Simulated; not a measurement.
Zn, configuration [Ar] 3d9 4s1 4p2 (not the ground configuration). Calculated with a radial shooting solver on a logarithmic mesh with Libxc functionals: scalar-relativistic Kohn-Sham, SCAN, spin-unpolarised, spherical densities, finite nucleus; meta-GGA in the generalised Kohn-Sham scheme; Fermi nuclear charge, rms radius 3.9283 fm.

X-ray form factor f0, the Fourier transform of the density (f0(0) = 30):

| sin(theta)/lambda (1/angstrom) | f0 (electrons) |
|---|---|
| 0.05 | 29.237 |
| 0.1 | 27.498 |
| 0.15 | 25.577 |
| 0.2 | 23.764 |
| 0.25 | 22.058 |
| 0.3 | 20.417 |
| 0.4 | 17.318 |
| 0.5 | 14.570 |
| 0.6 | 12.290 |
| 0.8 | 9.156 |
| 1 | 7.434 |
| 1.25 | 6.267 |
| 1.5 | 5.470 |
| 2 | 4.064 |

The run behind this needed 0.1 s (wall time) on one thread (processor not recorded).
